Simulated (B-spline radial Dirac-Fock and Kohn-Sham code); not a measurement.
# Magnetic form factor of the 4f shell of U³³⁺

System: U³³⁺, configuration [Kr] 4d10 4f13.

Input of the calculation (task.json; shells as n, l, electrons):

```json
{"items": [{
  "Z": 92,
  "q": 33,
  "cfg": [[1, 0, 2], [2, 0, 2], [2, 1, 6], [3, 0, 2], [3, 1, 6], [3, 2, 10], [4, 0, 2], [4, 1, 6], [4, 2, 10], [4, 3, 13]],
  "A": 238,
  "rrms": 5.8571,
  "do": ["scatter"],
  "s": [0.0, 0.05, 0.1, 0.15, 0.2, 0.25, 0.3, 0.35, 0.4, 0.45, 0.5, 0.6, 0.7, 0.8, 0.9, 1.0, 1.1, 1.2, 1.4, 1.6, 1.8, 2.0, 2.5, 3.0, 3.5, 4.0, 5.0, 6.0],
  "pz": [0, 0.1, 0.2, 0.3, 0.4, 0.5, 0.6, 0.8, 1.0, 1.2, 1.4, 1.6, 1.8, 2.0, 2.5, 3.0, 4.0, 5.0, 7.0, 10.0, 15.0, 20.0, 30.0, 40.0, 60.0, 100.0],
  "hv_scatter": [1000, 2000, 5000, 8047.8, 30000, 50000, 100000, 200000]
}]}
```

Launch: `python xray_run.py task.json out`

These are calculated numbers from a radial finite-basis atomic code; the model is Dirac-Fock orbitals of the configuration average with a finite nucleus. ⟨j_K⟩ is the integral of the 4f radial density with the spherical Bessel function j_K(4πsr), s = sin θ/λ.

Hund's rules give S = 1/2, L = 3, J = 7/2 for 4f13, so g = 1.143, and the dipole approximation is F = ⟨j0⟩ + C₂⟨j2⟩ with C₂ = (2 − g)/g = 0.750.

| s (Å⁻¹) | ⟨j0⟩ | ⟨j2⟩ | ⟨j4⟩ | ⟨j6⟩ | F (dipole) |
| --- | --- | --- | --- | --- | --- |
| 0 | 1.0000 | 0.0000 | 0.0000 | 0.0000 | 1.0000 |
| 0.05 | 0.9976 | 0.0009 | 0.0000 | 0.0000 | 0.9983 |
| 0.1 | 0.9905 | 0.0038 | 0.0000 | 0.0000 | 0.9934 |
| 0.15 | 0.9788 | 0.0084 | 0.0000 | 0.0000 | 0.9851 |
| 0.2 | 0.9627 | 0.0148 | 0.0001 | 0.0000 | 0.9738 |
| 0.25 | 0.9423 | 0.0228 | 0.0002 | 0.0000 | 0.9594 |
| 0.3 | 0.9179 | 0.0322 | 0.0004 | 0.0000 | 0.9421 |
| 0.35 | 0.8899 | 0.0429 | 0.0008 | 0.0000 | 0.9221 |
| 0.4 | 0.8587 | 0.0547 | 0.0013 | 0.0000 | 0.8997 |
| 0.45 | 0.8246 | 0.0673 | 0.0021 | 0.0000 | 0.8751 |
| 0.5 | 0.7881 | 0.0805 | 0.0031 | 0.0001 | 0.8485 |
| 0.6 | 0.7095 | 0.1079 | 0.0059 | 0.0002 | 0.7904 |
| 0.7 | 0.6263 | 0.1350 | 0.0101 | 0.0005 | 0.7276 |
| 0.8 | 0.5419 | 0.1603 | 0.0157 | 0.0010 | 0.6621 |
| 0.9 | 0.4592 | 0.1824 | 0.0228 | 0.0018 | 0.5960 |
| 1 | 0.3805 | 0.2005 | 0.0310 | 0.0030 | 0.5309 |
| 1.1 | 0.3078 | 0.2139 | 0.0403 | 0.0048 | 0.4682 |
| 1.2 | 0.2423 | 0.2224 | 0.0502 | 0.0070 | 0.4091 |
| 1.4 | 0.1350 | 0.2255 | 0.0703 | 0.0133 | 0.3041 |
| 1.6 | 0.0588 | 0.2133 | 0.0884 | 0.0215 | 0.2188 |

Radial moments of the shell: ⟨r²⟩ = 0.1291, ⟨r⁴⟩ = 0.02772, ⟨r⁶⟩ = 0.008993 in powers of bohr.
